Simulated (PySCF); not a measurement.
Rn: excitation energy

Rn [Rn] (1S) → Rn [Xe] 4f14 5d10 6s2 6p5 6d1 (high-spin determinant), as a difference of total energies. Calculation: PySCF 2.14, in aug-cc-pVQZ-PP with ECP60MDF (7s7p5d3f2g, 92 functions); scalar relativity through the core potential. Correlated levels: valence: 5s2 5p6 5d10 frozen. The calculations carry no spin-orbit coupling.

```tsv
method	excitation energy (cm⁻¹)
UHF	75135
LDA	78188
PBE	75882
PBE0	77214
r2SCAN	77801
r2SCAN0	78314
M06-L	77548
MP2 (valence)	79457
SCS-MP2 (valence)	79831
```

The promoted electron is Rydberg-like, and one or two diffuse shells describe it only roughly, which tends to raise the upper state.

One determinant can mix LS terms or lose the atom's symmetry, so its energy needn't be that of a pure term.
